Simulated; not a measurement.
The numbers below are computed, except where a source is named.
The nuclear charge of the radium ion Ra+ is varied continuously with 87 electrons held in [Rn] 7s1. Code: a radial shooting solver on a logarithmic mesh with Libxc functionals. Model: scalar-relativistic Kohn-Sham, PBE, spin-polarised, spherical densities, finite nucleus; open shells are filled with parallel spins first (spin-orbit coupling, left out, can overturn this in heavy ions); Fermi nuclear charge, rms radius 5.7211 fm. By the Hellmann-Feynman theorem dE/dZ = E(electron-nucleus)/Z, the electronic potential at the nucleus (averaged over a nucleus of fixed radius). The scalar-relativistic energy here is not variational (the density holds large components alone), so the two differ by a part that grows with Z.

Z = 87: E (hartree) -24248.3338; E(electron-nucleus)/Z (hartree) -699.854; HOMO 7s; e(HOMO) (eV) -2.354; <r> HOMO (bohr) 5.450
Z = 87.1: E (hartree) -24319.1717; E(electron-nucleus)/Z (hartree) -701.157; HOMO 7s; e(HOMO) (eV) -2.838; <r> HOMO (bohr) 5.272
Z = 87.2: E (hartree) -24390.1435; E(electron-nucleus)/Z (hartree) -702.460; HOMO 7s; e(HOMO) (eV) -3.342; <r> HOMO (bohr) 5.114
Z = 87.3: E (hartree) -24461.2494; E(electron-nucleus)/Z (hartree) -703.765; HOMO 7s; e(HOMO) (eV) -3.865; <r> HOMO (bohr) 4.974
Z = 87.4: E (hartree) -24532.4895; E(electron-nucleus)/Z (hartree) -705.070; HOMO 7s; e(HOMO) (eV) -4.406; <r> HOMO (bohr) 4.848
Z = 87.5: E (hartree) -24603.8639; E(electron-nucleus)/Z (hartree) -706.377; HOMO 7s; e(HOMO) (eV) -4.963; <r> HOMO (bohr) 4.733
Z = 87.6: E (hartree) -24675.3726; E(electron-nucleus)/Z (hartree) -707.684; HOMO 7s; e(HOMO) (eV) -5.537; <r> HOMO (bohr) 4.628
Z = 87.7: E (hartree) -24747.0160; E(electron-nucleus)/Z (hartree) -708.993; HOMO 7s; e(HOMO) (eV) -6.125; <r> HOMO (bohr) 4.531
Z = 87.8: E (hartree) -24818.7940; E(electron-nucleus)/Z (hartree) -710.303; HOMO 7s; e(HOMO) (eV) -6.729; <r> HOMO (bohr) 4.441
Z = 87.9: E (hartree) -24890.7068; E(electron-nucleus)/Z (hartree) -711.614; HOMO 7s; e(HOMO) (eV) -7.346; <r> HOMO (bohr) 4.357
Z = 88: E (hartree) -24962.7545; E(electron-nucleus)/Z (hartree) -712.926; HOMO 7s; e(HOMO) (eV) -7.978; <r> HOMO (bohr) 4.279
Z = 88.1: E (hartree) -25034.9373; E(electron-nucleus)/Z (hartree) -714.239; HOMO 7s; e(HOMO) (eV) -8.623; <r> HOMO (bohr) 4.205
Z = 88.2: E (hartree) -25107.2553; E(electron-nucleus)/Z (hartree) -715.554; HOMO 7s; e(HOMO) (eV) -9.281; <r> HOMO (bohr) 4.136
Z = 88.3: E (hartree) -25179.7087; E(electron-nucleus)/Z (hartree) -716.870; HOMO 7s; e(HOMO) (eV) -9.952; <r> HOMO (bohr) 4.070
Z = 88.4: E (hartree) -25252.2975; E(electron-nucleus)/Z (hartree) -718.187; HOMO 7s; e(HOMO) (eV) -10.636; <r> HOMO (bohr) 4.008
Z = 88.5: E (hartree) -25325.0220; E(electron-nucleus)/Z (hartree) -719.506; HOMO 7s; e(HOMO) (eV) -11.332; <r> HOMO (bohr) 3.949
Z = 88.6: E (hartree) -25397.8823; E(electron-nucleus)/Z (hartree) -720.825; HOMO 7s; e(HOMO) (eV) -12.040; <r> HOMO (bohr) 3.892
Z = 88.7: E (hartree) -25470.8785; E(electron-nucleus)/Z (hartree) -722.147; HOMO 7s; e(HOMO) (eV) -12.760; <r> HOMO (bohr) 3.839
Z = 88.8: E (hartree) -25544.0107; E(electron-nucleus)/Z (hartree) -723.469; HOMO 7s; e(HOMO) (eV) -13.492; <r> HOMO (bohr) 3.787
Z = 88.9: E (hartree) -25617.2792; E(electron-nucleus)/Z (hartree) -724.793; HOMO 7s; e(HOMO) (eV) -14.235; <r> HOMO (bohr) 3.738
Z = 89: E (hartree) -25690.6841; E(electron-nucleus)/Z (hartree) -726.118; HOMO 7s; e(HOMO) (eV) -14.990; <r> HOMO (bohr) 3.691

The central difference of E at Z = 88 is -721.153 hartree, to compare with the third column; the second derivative is -13.5 hartree.

Time and hardware: 21 timed runs behind this took 0.34 to 0.36 s of wall time each (median 0.34 s), on one thread (processor not recorded).
